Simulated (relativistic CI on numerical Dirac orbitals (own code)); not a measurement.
**Line list: Electric-dipole lines, Bk LXXXI**

Method of calculation: Dirac-Coulomb-Breit CI, separate exchange-only KLI orbitals for each configuration, a model potential for QED, unscaled Slater integrals (own radial code, finite nucleus).

Configuration list (outside the closed core [Ne]): 3s²3p⁵, 3s²3p⁴3d, 3s3p⁶, 3s3p⁵3d, 3s3p⁴3d², 3p⁶3d, 3s²3p³3d4p, 3s²3p⁴4s, 3s3p⁴3d4s, 3s²3p⁴4p, 3p⁶4s, 3s²3p⁴4d, 3p⁶4p, 3s²3p⁴4f, 3s3p⁵4s, 3p⁵3d4p, 3s3p⁵4p, 3s3p⁵4d, 3s3p⁵4f, 3s²3p⁴5s, 3s²3p³4s4p, 3s²3p⁴5p, 3s²3p⁴5d, 3s²3p⁴5f, 3s²3p⁴5g, 3s3p⁴4s², 3s3p⁵5s, 3s²3p⁴6s, 3s²3p³3d², 3s²3p²3d³, 3s3p³3d³, 3s²3p²3d²4s, 3s²3p²3d²4p, 3s²3p²3d²4d, 3p⁵3d², 3p⁴3d³, 3p⁴3d²4s, 3p⁴3d²4p, 3p⁴3d²4d, 3s²3p³3d4s, 3s3p³3d²4s, 3s²3p²3d4s², 3s²3p²3d4s4p, 3s²3p²3d4s4d, 3p⁵3d4s, 3p⁴3d4s², 3p⁴3d4s4p, 3p⁴3d4s4d, 3s²3p³4s², 3s3p³3d4s², 3s²3p²4s²4p, 3s²3p²4s²4d, 3s²3p³4p², 3s²3p²3d4p², 3s3p³3d4p², 3s²3p²4s4p², 3s²3p²4p³, 3s²3p²4p²4d. Double excitations out of closed p, d and f shells are left out; levels of such configurations are missing from the list, as are those of other unlisted configurations, and high levels can miss mixing partners. These lack a partner that the ground configuration has and come out too high: 3s²3p⁴4f, 3s3p⁵4p, 3s3p⁵4d, 3s3p⁵4f, 3s²3p⁴5s.

```
λ vac (nm)                   Lower                    Upper   A (s⁻¹)  log gf  S velocity/length
   0.69530   3s²3p³3d² ²G°7/2 [15]    3s²3p²3d³ ²F5/2 [169]  6.46e+13    0.45               0.92
   0.69641   3s²3p³3d² ⁴G°9/2 [18]    3s²3p²3d³ ⁴D7/2 [269]  3.49e+13    0.31               0.91
   0.69770   3s²3p³3d² ²F°7/2 [19]    3s²3p²3d³ ⁴D5/2 [271]  4.35e+13    0.28               0.93
   0.69864   3s²3p³3d² ²G°9/2 [29]    3s²3p²3d³ ²F7/2 [285]  6.75e+13    0.60               0.88
   0.69929  3s²3p³3d² ²H°11/2 [23]    3s²3p²3d³ ²G9/2 [276]  6.33e+13    0.67               0.91
   0.70042      3s²3p⁴3d ²F7/2 [5]    3s²3p³3d² ²D°5/2 [96]  6.77e+13    0.48               0.96
   0.70046   3s²3p³3d² ²F°7/2 [25]    3s²3p²3d³ ²D5/2 [278]  5.34e+13    0.37               0.94
   0.70094  3s²3p³3d² ⁴G°11/2 [34]    3s²3p²3d³ ⁴F9/2 [386]  4.90e+13    0.56               0.90
   0.70140      3s²3p⁴3d ²D3/2 [2]    3s²3p³3d² ⁴P°1/2 [94]  7.00e+13    0.01               0.99
   0.70230   3s²3p³3d² ⁴G°9/2 [18]    3s²3p²3d³ ²G9/2 [263]  2.56e+13    0.28               0.98
   0.70245      3s²3p⁴3d ⁴F9/2 [8]   3s²3p³3d² ⁴D°7/2 [152]  6.04e+13    0.55               0.96
   0.70322      3s²3p⁴3d ⁴D5/2 [3]    3s²3p³3d² ⁴D°3/2 [95]  5.19e+13    0.19               0.98
   0.70326   3s²3p³3d² ²F°7/2 [25]    3s²3p²3d³ ²F7/2 [275]  4.41e+13    0.42               0.95
   0.70384      3s²3p⁴3d ²D3/2 [6]    3s²3p³3d² ²D°3/2 [98]  6.66e+13    0.30               1.01
   0.70414   3s²3p³3d² ²G°9/2 [29]    3s²3p²3d³ ²G9/2 [282]  5.34e+13    0.60               0.96
   0.70420     3s²3p⁴3d ²D5/2 [12]   3s²3p³3d² ²P°3/2 [165]  6.41e+13    0.28               0.98
   0.70487      3s²3p⁴3d ²F7/2 [7]   3s²3p³3d² ²D°5/2 [146]  5.11e+13    0.36               0.97
   0.70553  3s²3p³3d² ²H°11/2 [23]   3s²3p²3d³ ²H11/2 [270]  6.98e+13    0.80               0.98
   0.70673       3s²3p⁵ ²P°3/2 [1]      3s²3p⁴3d ²P1/2 [66]  7.79e+13    0.07               1.00
   0.70768      3s²3p⁴3d ⁴D5/2 [3]    3s²3p³3d² ²D°5/2 [92]  2.82e+13    0.10               0.98
   0.70784      3s²3p⁴3d ²F7/2 [5]    3s²3p³3d² ²F°7/2 [93]  5.38e+13    0.51               1.00
   0.70802   3s²3p³3d² ⁴F°9/2 [37]   3s²3p²3d³ ²H11/2 [389]  3.99e+13    0.56               1.03
   0.70820     3s²3p⁴3d ²P3/2 [11]   3s²3p³3d² ²P°3/2 [160]  3.83e+13    0.06               0.98
   0.70934     3s²3p⁴3d ²D5/2 [12]   3s²3p³3d² ²F°7/2 [161]  3.92e+13    0.37               1.01
   0.70960      3s²3p⁴3d ⁴F9/2 [8]   3s²3p³3d² ²G°9/2 [141]  2.26e+13    0.23               1.01
   0.70966  3s²3p³3d² ⁴G°11/2 [34]   3s²3p²3d³ ⁴G11/2 [362]  3.50e+13    0.50               0.98
   0.71026      3s²3p⁴3d ²P1/2 [9]   3s²3p³3d² ²D°3/2 [149]  3.45e+13    0.02               1.01
   0.71028      3s²3p⁴3d ²F7/2 [7]   3s²3p³3d² ²G°7/2 [138]  1.95e+13    0.07               1.00
   0.71229     3s²3p⁴3d ²D5/2 [10]   3s²3p³3d² ²F°5/2 [154]  3.66e+13    0.22               1.01
   0.71231     3s²3p⁴3d ²D5/2 [10]   3s²3p³3d² ²F°7/2 [153]  3.41e+13    0.32               1.02
   0.71268  3s²3p³3d² ⁴G°11/2 [34]   3s²3p²3d³ ⁴H13/2 [355]  3.22e+13    0.54               1.04
   0.71414       3s²3p⁵ ²P°3/2 [1]      3s²3p⁴3d ²P3/2 [65]  3.16e+13   -0.01               1.01
   0.71533      3s²3p⁴3d ⁴F9/2 [8]  3s²3p³3d² ⁴G°11/2 [134]  2.84e+13    0.42               1.03
   0.71565   3s²3p³3d² ²G°7/2 [15]    3s²3p²3d³ ²G7/2 [166]  5.20e+13    0.50               0.99
   0.71565      3s²3p⁴3d ⁴F9/2 [8]   3s²3p³3d² ²G°9/2 [132]  1.98e+13    0.18               1.01
   0.71624      3s²3p⁴3d ²F7/2 [7]   3s²3p³3d² ⁴F°9/2 [130]  2.33e+13    0.25               1.03
   0.71652       3s²3p⁵ ²P°3/2 [1]      3s²3p⁴3d ²D5/2 [64]  3.07e+13    0.15               1.03
   0.71865   3s²3p³3d² ²F°5/2 [14]    3s²3p²3d³ ⁴F5/2 [163]  3.27e+13    0.18               0.98
   0.72726   3s²3p³3d² ²F°7/2 [19]     3s3p⁴3d² ⁴D7/2 [236]  2.82e+13    0.25               0.99
   0.73339      3s²3p⁴3d ²D3/2 [2]    3s²3p³3d² ⁴G°5/2 [85]  1.25e+13   -0.22               1.01
   0.73593      3s²3p⁴3d ⁴D5/2 [3]    3s²3p³3d² ⁴H°7/2 [86]  1.22e+13   -0.10               1.02
    1.8328      3s²3p⁴3d ²F7/2 [5]    3s²3p³3d² ²G°9/2 [29]  2.54e+12    0.11               1.05
    1.8402       3s²3p⁵ ²P°3/2 [1]      3s²3p⁴3d ²D5/2 [12]  2.89e+12   -0.05               1.06
    1.8498      3s²3p⁴3d ⁴D5/2 [3]    3s²3p³3d² ²G°7/2 [26]  2.18e+12   -0.05               1.05
    1.9077     3s²3p⁴3d ²D5/2 [12]    3s²3p³3d² ²F°7/2 [39]  2.91e+12    0.10               1.04
```

Terms are leading LS components. Brackets give the number of a level in order of energy, since labels repeat. The list gives strong lines, with weight on those to low levels, among the lowest 400 of 10092 levels, so that lines to higher ones, which can be the strongest, are missing. Levels whose partners in the same complex of configurations lie outside the list can be far off, and so can their lines. Rates are taken at the computed energies, electric ones in the length gauge. A velocity-to-length ratio far from 1 marks an uncertain rate.

At this charge energies of transitions that change n are usually good to better than 1 %, and those within a shell (Δn = 0) to a few per cent.

LS names give the leading component of a level, which can be under half, so a name can repeat, a term be missing and a line seem to break the LS rules.

The run behind this took 13 s (wall time) on one thread of AMD EPYC 7R43 (Zen 3). The host was shared, so the time is rough.
